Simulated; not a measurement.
Species: the gallium ion Ga3+. Configuration: [Ar] 3d10. Method: scalar-relativistic Kohn-Sham, XLYP, spin-polarised, spherical densities, point nucleus; computed with a radial shooting solver on a logarithmic mesh with Libxc functionals.

Unscreened Slater integrals over Kohn-Sham orbitals (hartree). They are taken over the spin-up orbitals.

| integral | value |
|---|---|
| F0(3d,3d) | 1.1763 |
| F2(3d,3d) | 0.54335 |
| F4(3d,3d) | 0.33784 |
| F0(3d,3p) | 1.2453 |
| F2(3d,3p) | 0.58712 |
| G1(3d,3p) | 0.72298 |
| G3(3d,3p) | 0.43963 |
| F0(3d,3s) | 1.2670 |
| G2(3d,3s) | 0.54848 |
| F0(3p,3p) | 1.3324 |
| F2(3p,3p) | 0.66483 |
| F0(3p,3s) | 1.3562 |
| G1(3p,3s) | 0.89639 |
| F0(3s,3s) | 1.3822 |

The calculation behind this took 0.17 s of wall time on one thread (processor not recorded).
